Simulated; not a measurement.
Bond length: PBE against PBE0 for 8 species with N–Si bonds (Å; each level at its own relaxed geometries; where no basis is named, def2-TZVP; DFT functionals carry a dispersion term only where D3 is named).

```json
[
 {"species": "trisilylamine (SMILES [SiH3]N([SiH3])[SiH3]), singlet", "quantity": "mean N–Si bond", "PBE": "1.751", "PBE0": "1.737", "PBE − PBE0": "+0.014"},
 {"species": "C2H11NSi2, C[SiH2]N[SiH2]C (C1), singlet", "quantity": "mean N–Si bond", "PBE": "1.743", "PBE0": "1.729", "PBE − PBE0": "+0.014"},
 {"species": "H5NSi2, N1[SiH2][SiH2]1 (C2v), singlet", "quantity": "mean N–Si bond", "PBE": "1.744", "PBE0": "1.730", "PBE − PBE0": "+0.014"},
 {"species": "CH9NSi2 (SMILES CN[SiH2][SiH3]), singlet", "quantity": "mean N–Si bond", "PBE": "1.736", "PBE0": "1.721", "PBE − PBE0": "+0.015"},
 {"species": "C2H9NSi2, CC[Si@H]1N[SiH2]1 (C1), singlet", "quantity": "mean N–Si bond", "PBE": "1.747", "PBE0": "1.733", "PBE − PBE0": "+0.015"},
 {"species": "C2H9NSi (SMILES CCN[SiH3]), singlet", "quantity": "mean N–Si bond", "PBE": "1.732", "PBE0": "1.716", "PBE − PBE0": "+0.016"},
 {"species": "C2H7NSi (SMILES C=C[SiH2]N), singlet", "quantity": "mean N–Si bond", "PBE": "1.736", "PBE0": "1.720", "PBE − PBE0": "+0.017"},
 {"species": "CH5NSi2 (SMILES [SiH3]C1=N[SiH2]1), singlet", "quantity": "mean N–Si bond", "PBE": "1.826", "PBE0": "1.796", "PBE − PBE0": "+0.031"}
]
```

Over these rows PBE lies above PBE0 in 8 and below it in 0. Mean signed difference +0.017 Å (median +0.015), mean absolute 0.017 Å. Range: +0.014 (trisilylamine (SMILES [SiH3]N([SiH3])[SiH3]), singlet) to +0.031 (CH5NSi2 (SMILES [SiH3]C1=N[SiH2]1), singlet); nearest: trisilylamine (SMILES [SiH3]N([SiH3])[SiH3]), singlet; C2H11NSi2, C[SiH2]N[SiH2]C (C1), singlet; H5NSi2, N1[SiH2][SiH2]1 (C2v), singlet.

PBE0 is itself an approximate functional, so these are differences between two approximations. How the rows were picked: each rests on the lowest structure that PBE0 found for a species, here main-group singlets alone whose bonds of this kind lie within 0.06 Å of each other, and only if it has the bonds drawn (isomer and cluster sets apart). 23 such values of this class stand on points that pass the checks (modes over 15 cm⁻¹, clear bonding, no singlet with degenerate open orbitals and, where defined, T1 under 0.022 for singlets or 0.03 for open shells and <S²> within 0.1 of the pure value); species with a large T1 in CCSD(T) are not taken. For 21 of them PBE reaches like points (same bonds, angles within 12°, torsions within 30°, angle sums at three-coordinate atoms within 8°) that pass too; the other 2 are left out, so the spread may be understated. These 8, one a species, are a random draw from those not tabulated elsewhere. Differences are taken before rounding.
